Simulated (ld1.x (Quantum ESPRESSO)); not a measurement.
Pseudopotential generation for Fe: PAW, BLYP, scalar-relativistic.

iron, PAW, made with ld1.x (Quantum ESPRESSO) 7.5 (BLYP, scalar-relativistic). Core [Ar], reference 3d5 4s0 4p0 (charge +3). Waves: 4s (bound, empty): rcut 1.20, rcutus 1.55 bohr; 4s channel at -2 Ry: rcut 1.20, rcutus 1.55 bohr; 4p (bound, empty): rcut 1.70, rcutus 1.95 bohr; 4p channel at 3.2 Ry: rcut 1.70, rcutus 1.95 bohr; 3d (bound): rcut 0.90, rcutus 1.10 bohr; 3d channel at 1.7 Ry: rcut 0.90, rcutus 1.10 bohr. Local part: all-electron potential smoothed inside 1.70 bohr (lloc = -1). Core correction: a·sin(br)/r model core, default radius (ld1.x builds one for every PAW set, though the input has nlcc=.false.). Augmentation charge: PSQ, inside the norm-conserving radii.

All-electron outer shells of the reference configuration (BLYP, scalar-relativistic, ld1.x):

```
shell  level (eV)  outermost node (bohr)  outermost maximum (bohr)
   3p      -96.83                   0.30                      0.71
   3d      -43.20                      –                      0.69
   4s      -31.68                   0.98                      2.02
   4p      -24.56                   1.05                      2.32
```

(1) Does the generator finish with these settings?

Answers

(1) No. ld1.x (Quantum ESPRESSO) 7.5 stopped with "new_paw_hamiltonian: negative rho": the spherical valence density built from the smooth waves and the augmentation charge turned negative at some radius.

Timing: the run behind this lasted 0.15 s of wall time on one thread (processor not recorded).
